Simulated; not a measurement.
Start from `C=C=NCS` and change one atom or group to get `C=C=[N][AlH2]`.

PBE0-D4/def2-TZVP geometries, multiplicity 1. Each molecule was computed in one conformer, which needn't be the lowest.

```tsv
property	`C=C=NCS`
HOMO–LUMO gap (ωB97M-V/def2-TZVPP) / eV	10.86
LUMO energy (B3LYP/def2-TZVPP) / eV	-0.61
HOMO–LUMO gap (PBE/def2-TZVPP) / eV	4.29
size of the dipole moment (PBE/def2-TZVPP) / D	1.04
HOMO energy (ωB97M-V/def2-TZVPP) / eV	-9.07
HOMO–LUMO gap (PBE0/def2-TZVPP) / eV	6.52
```

Task: Give the same properties after the change, and the shifts. (Best estimate.)

Result: the program gave:
```json
{"property": "HOMO–LUMO gap (ωB97M-V/def2-TZVPP) / eV", "`C=C=[N][AlH2]`": "8.55", "shift": "-2.31"}
{"property": "LUMO energy (B3LYP/def2-TZVPP) / eV", "`C=C=[N][AlH2]`": "-1.59", "shift": "-0.98"}
{"property": "HOMO–LUMO gap (PBE/def2-TZVPP) / eV", "`C=C=[N][AlH2]`": "3.12", "shift": "-1.17"}
{"property": "size of the dipole moment (PBE/def2-TZVPP) / D", "`C=C=[N][AlH2]`": "0.04", "shift": "-1.00"}
{"property": "HOMO energy (ωB97M-V/def2-TZVPP) / eV", "`C=C=[N][AlH2]`": "-8.35", "shift": "0.72"}
{"property": "HOMO–LUMO gap (PBE0/def2-TZVPP) / eV", "`C=C=[N][AlH2]`": "4.86", "shift": "-1.66"}
```

With PBE0 the HOMO rises by 0.62 eV and the LUMO falls by 1.03 eV, so the gap narrows by about 1.65 eV. PBE moves the HOMO by 0.46 eV and ωB97M-V by 0.72 eV.

B3LYP here is the variant with VWN-RPA as its local correlation; programs differ in this.

Positive LUMOs are unbound, so they and the gaps depend on the basis.

Wall-clock times of runs on species here (8 to 10 atoms): PBE0-D4/def2-TZVPP single point (2 runs), 2.1 to 3.1 s each on 2 to 4 threads; B97M-V/def2-TZVPP single point, 7 s on 2 threads; PBE0-D4/def2-TZVP relaxation (2 runs), 18 to 37 s each on 2 to 4 threads; PBE0-D4/def2-TZVP vibrational analysis, 86 s on 2 threads. They ran on Arm Neoverse V1 or Arm Neoverse V2. The hosts were shared with other jobs. The program was a development build.
